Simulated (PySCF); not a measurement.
Positional isomers: pyridine fluoro. Gas-phase values, no solvent. Strings in code marks are SMILES.

The numbers are results of TPSSh-D3(BJ)/def2-TZVP // B3LYP-D3(BJ)/def2-SVP (PySCF 2.14.0), not measurements. All candidates: neutral, multiplicity 1. Excitations are Tamm–Dancoff values on a coarser integration grid. The basis has no diffuse functions, so Rydberg states are missing or too high.

```yaml
dipole_moment: 3.17 D
S1 excitation (TDA): 5.15 eV
LUMO: -1.52 eV
```

Problem. Identify which member has these values.
A) `Fc1cccnc1`
B) `Fc1ccccn1`
C) `Fc1ccncc1`

Solution. B, `Fc1ccccn1`. The others give `Fc1cccnc1`: 1.99 D, 4.77 eV, -1.54 eV; `Fc1ccncc1`: 0.82 D, 4.95 eV, -1.23 eV
